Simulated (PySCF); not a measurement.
# WF6: computed shieldings and shifts

WF6, F6W, point group Oh.

Bonds: W1-F2 1.839 Å, W1-F3 1.839 Å, W1-F4 1.839 Å, W1-F5 1.839 Å, W1-F6 1.839 Å, W1-F7 1.839 Å.

GIAO calculations in PySCF on the PBE0-D3(BJ)/def2-SVP structure: isolated species, scalar relativity only through the core potential, equivalent atoms averaged; basis pcSseg-1 (def2-TZVP on W).

Question: Give the isotropic shieldings (ppm) with KT2, PBE0.

Answer: 
```
             atoms           environment    KT2   PBE0
 F2/F3/F4/F5/F6/F7  fluorine bonded to W  -48.0  -27.2
HOMO–LUMO gap (eV)                     –   5.40   8.09
```

Question: And the chemical shifts, against references computed in the same way?

Answer: 
```tsv
atoms	nucleus, reference	KT2	PBE0
F2/F3/F4/F5/F6/F7	$^{19}$F, CFCl3	186.5	204.4
```

Question: Which part of the shielding of F2/F3/F4/F5/F6/F7 depends on the functional?

Answer: Diamagnetic: KT2 472, PBE0 471 ppm; paramagnetic: KT2 -520, PBE0 -498 ppm. The diamagnetic part, set mainly by inner electrons, hardly moves; the paramagnetic part goes with low-lying magnetically allowed excitations and carries the spread.

W is described by an effective core potential, so it has no shielding of its own here; spin–orbit effects on the atoms bonded to it, which can be large, are absent, and the values of these neighbours are rough. Unscaled 19F shifts against computed CFCl3 carry errors that often reach 10 to 50 ppm.

Wall times with 7 atoms in the input: PBE0/pcSseg-1 W:def2-TZVP NMR shielding, 11 s; KT2/pcSseg-1 W:def2-TZVP NMR shielding, 14 s. They ran on one thread (processor not recorded). Each time covers all that its run computed.
